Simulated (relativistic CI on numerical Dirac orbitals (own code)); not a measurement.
Rg3+: what numerical and physical settings do to a radial Dirac CI calculation

Reference input:

```
atom Rg  Z=111  charge=3  electrons=108
nucleus A=282  rms_radius_fm=6.0522
hamiltonian dirac-coulomb  breit=on  qed=on  c_scale=1
orbitals kli  potential=per-configuration
slater_scale 1
correlation none
mixing on
grid step=0.0125 r_max=80.9
scf mixing=0.4 start=green max_iterations=150 tolerance=2e-08 node_fill=0.05
configurations
  [Rn] 5f14 6d6 7s2
  [Rn] 5f14 6d7 7s
end
```

Computed lowest total energy -46036.67832 Ha, first excitation 10859.6 cm⁻¹, 26 SCF steps. Runs with settings changed; * marks those that are bad on purpose:

| Changed | Outcome | Lowest level | ΔE (Ha) | First excitation (cm⁻¹) | SCF steps | Message |
| --- | --- | --- | --- | --- | --- | --- |
| node fill of the KLI weights 0 | converged | 6d⁷7s ⁵F5 | 0.0315 | 10910.0 | 26 |  |
| nuclear radius 7.8679 fm | converged | 6d⁷7s ⁵F5 | 50.3 | 11065.1 | 26 |  |
| iteration limit 20, nuclear radius 7.8679 fm, Breit term off | converged | 6d⁷7s ⁵F5 | -26.3 | 10883.1 | 26 |  |
| node fill of the KLI weights 0.5, start potential bare | converged | 6d⁷7s ⁵F5 | 0.0165 | 10491.7 | 58 |  |
| grid step 0.002 * | refused |  |  |  | 0 | the grid has 9105 points, outside 40 to 4096 |
| iteration limit 1 * | not converged |  |  |  | 1 | SCF of 1s2 2s2 2p6 3s2 3p6 3d10 4s2 4p6 4d10 4f14 5s2 5p6 5d10 5f14 6s2 6p6 6d6 7s2 did not converge |

With so few configurations and no correlation the model can put configurations in the wrong order.
